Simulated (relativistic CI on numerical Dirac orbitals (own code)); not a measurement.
**Forbidden lines of No²⁴⁺**

Computed by Dirac-Coulomb-Breit CI, KLI orbitals optimised for each configuration, QED by a radiative potential, unscaled Slater integrals (own radial code, finite nucleus).

Configuration list (outside the closed core [Kr] 4d10 4f14): 5s²5p⁶5d¹⁰, 5s²5p⁶5d⁹5f, 5s²5p⁶5d⁹6s, 5s²5p⁶5d⁹5g, 5s²5p⁵5d¹⁰5f, 5s²5p⁶5d⁹6p, 5s²5p⁵5d¹⁰5g, 5s²5p⁶5d⁹6d, 5s5p⁶5d¹⁰5f, 5s²5p⁵5d¹⁰6s, 5s²5p⁶5d⁹7s, 5s²5p⁶5d⁹6f, 5s5p⁶5d¹⁰5g, 5s²5p⁶5d⁹7p, 5s²5p⁵5d¹⁰6p, 5s²5p⁶5d⁹7d, 5s²5p⁶5d⁹6g, 5p⁶5d¹⁰5f², 5p⁶5d⁹5f³, 5p⁶5d⁹5f²6s, 5p⁶5d⁹5f²5g, 5p⁵5d¹⁰5f³, 5p⁶5d⁹5f²6p, 5p⁵5d¹⁰5f²5g. Double excitations out of closed p, d and f shells are left out; levels of such configurations are missing from the list, as are those of other unlisted configurations, and high levels can miss mixing partners. These lack a partner that the ground configuration has and come out too high: 5s²5p⁶5d⁹6d, 5s²5p⁵5d¹⁰6s, 5s²5p⁶5d⁹7s, 5s²5p⁶5d⁹6f, 5s²5p⁶5d⁹7p.

```
λ vac (nm)                  Lower                  Upper  Type   A (s⁻¹)  log gf
    7.1405     5s²5p⁶5d¹⁰ ¹S0 [1]   5s²5p⁶5d⁹6s ³D2 [17]    E2  1.84e+07   -4.15
    7.5786     5s²5p⁶5d¹⁰ ¹S0 [1]  5s²5p⁶5d⁹5f ¹F°3 [14]    E3  7.44e+02   -8.35
    7.7924     5s²5p⁶5d¹⁰ ¹S0 [1]  5s²5p⁶5d⁹5f ¹D°2 [11]    M2  4.37e+04   -6.70
    7.9704     5s²5p⁶5d¹⁰ ¹S0 [1]   5s²5p⁶5d⁹5f ³D°2 [7]    M2  6.51e+03   -7.51
    8.0288     5s²5p⁶5d¹⁰ ¹S0 [1]    5s²5p⁶5d⁹6s ¹D2 [5]    E2  1.54e+07   -4.13
    58.039  5s²5p⁶5d⁹5f ³H°6 [10]  5s²5p⁶5d⁹5f ¹H°5 [22]    M1  5.46e+04   -4.52
    60.786  5s²5p⁶5d⁹5f ³F°4 [12]  5s²5p⁶5d⁹5f ³G°4 [24]    M1  2.10e+04   -4.98
    64.744  5s²5p⁶5d⁹5f ³G°5 [13]  5s²5p⁶5d⁹5f ³G°4 [24]    M1  3.47e+04   -4.71
    65.956   5s²5p⁶5d⁹5f ³H°5 [6]  5s²5p⁶5d⁹5f ³H°4 [18]    M1  4.58e+04   -4.57
    67.491    5s²5p⁶5d⁹6s ¹D2 [5]   5s²5p⁶5d⁹6s ³D1 [16]    M1  5.89e+04   -4.92
    68.909  5s²5p⁶5d⁹5f ³F°4 [12]  5s²5p⁶5d⁹5f ¹H°5 [22]    M1  1.76e+03   -5.86
    74.041  5s²5p⁶5d⁹5f ³G°5 [13]  5s²5p⁶5d⁹5f ¹H°5 [22]    M1  9.62e+03   -5.06
    76.748   5s²5p⁶5d⁹5f ³G°4 [9]  5s²5p⁶5d⁹5f ³H°4 [18]    M1  7.81e+03   -5.21
    154.17   5s²5p⁶5d⁹5f ³D°2 [7]  5s²5p⁶5d⁹5f ¹F°3 [14]    M1  9.23e+02   -5.64
    168.52   5s²5p⁶5d⁹5f ³H°5 [6]  5s²5p⁶5d⁹5f ³G°5 [13]    M1  2.32e+02   -5.96
    203.69   5s²5p⁶5d⁹5f ³F°3 [8]  5s²5p⁶5d⁹5f ¹F°3 [14]    M1  7.23e+02   -5.50
    263.01   5s²5p⁶5d⁹5f ³G°4 [9]  5s²5p⁶5d⁹5f ³G°5 [13]    M1  5.38e+02   -5.21
    268.54  5s²5p⁶5d⁹5f ³H°6 [10]  5s²5p⁶5d⁹5f ³G°5 [13]    M1  2.19e+01   -6.59
    311.72   5s²5p⁶5d⁹5f ³F°3 [8]  5s²5p⁶5d⁹5f ³F°4 [12]    M1  2.60e+02   -5.47
    404.02   5s²5p⁶5d⁹5f ³P°1 [3]   5s²5p⁶5d⁹5f ³D°2 [7]    M1  1.77e+02   -5.66
    452.43   5s²5p⁶5d⁹5f ³H°5 [6]  5s²5p⁶5d⁹5f ³H°6 [10]    M1  1.40e+02   -5.25
    469.03   5s²5p⁶5d⁹5f ³H°5 [6]   5s²5p⁶5d⁹5f ³G°4 [9]    M1  5.43e+01   -5.79
```

Terms are leading LS components. Brackets give the number of a level in order of energy, since labels repeat. The list gives strong lines, with weight on those to low levels, among the lowest 195 of 4126 levels, so that lines to higher ones, which can be the strongest, are missing. Levels whose partners in the same complex of configurations lie outside the list can be far off, and so can their lines. Rates are taken at the computed energies, electric ones in the length gauge.

At this charge energies of transitions that change n are usually good to better than 1 %, and those within a shell (Δn = 0) to a few per cent.

LS names give the leading component of a level, which can be under half, so a name can repeat, a term be missing and a line seem to break the LS rules.

Run time: the run behind this took 4.7 s of wall time on one thread of Intel Xeon 6975P-C (Granite Rapids). The host was shared, so the time is rough.
